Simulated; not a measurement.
Reactions of C7H14O (`CCC(C)(C)C(C)=O`).

Program: an electronic-structure code. Geometries: PBE0-D4/def2-TZVP. ΔE: electronic, gas phase. CCSD(T)/CBS is the MP2 limit (def2-TZVPP, def2-QZVPP) plus CCSD(T) − MP2 in def2-TZVPP, frozen cores. This one scheme is used for every species, atoms too. For atomizations the MP2-based limit and the directly extrapolated one differ by several kJ/mol either way, and by 10 to 25 for some Ge, Se and Sn compounds, so smaller differences from it don't rank the levels. No spin–orbit coupling; open shells (•) take unrestricted orbitals. Spin–orbit coupling would lower the free atoms: a little for C, O. Bonds to Br are less sure, by a few kJ/mol each and by 10 to 20 or more in all where they break to atoms, as the def2 sets lack core-valence functions. Scalar relativity is left out up to krypton. One conformer a species, not always the lowest.

| reaction | HF/CBS(def2) (kJ/mol) |
| --- | --- |
| `CCC(C)(C)C(C)=O` → `CCCCCCC=O` | 15 |
| `CCC(C)(C)C(C)=O` → `C[C]=O`• + `CC[C](C)C`• | 218 |
| `CCC(C)(C)C(C)=O` → `CCCCC(=O)CC` | -10 |
| `CCC(C)(C)C(C)=O` + HBr → `CBr` + `CCC(C)C(C)=O` | -6 |
| `CCC(C)(C)C(C)=O` → 7 C• + 14 H• + O• | 6750 |
| `CCC(C)(C)C(C)=O` + H₂ → `CC(=O)C(C)C` + ethane | -96 |
| `CCC(C)(C)C(C)=O` + H₂S → `CCC(C)(C)S` + acetaldehyde | 26 |
| `CCC(C)(C)C(C)=O` + H₂ → `CCC(C)C(C)=O` + CH₄ | -102 |
| `CCC(C)(C)C(C)=O` → `C[C@H]1CC[C@H](O)CC1` | -13 |
| `CCC(C)(C)C(C)=O` + propane → `CC(=O)C(C)(C)C(C)C` + ethane | 16 |

(1) Give the CCSD(T)/CBS values in the same order. (Estimate.)

Largest T1 diagnostic: 0.019, for `C[C]=O`•.

Answers

(1) The program gave: 38, 355, 12, 19, 9024, -51, 30, -65, -23, 2 kJ/mol.

Wall times of runs on species here (2 to 25 atoms): PBE0-D4/def2-TZVPP single point (18 runs), 0.05 to 12 s each on 2 to 4 threads, plus one NVIDIA H100 GPU for 9 of the runs; CCSD(T)/def2-TZVPP single point (18 runs), 0.1 to 55 s each on 2 to 4 threads, plus one NVIDIA H100 GPU for 9 of the runs. They ran on AMD EPYC 7R13 or Arm Neoverse V1 (where recorded). Some hosts and some GPUs were shared with other jobs. The program was a development build.
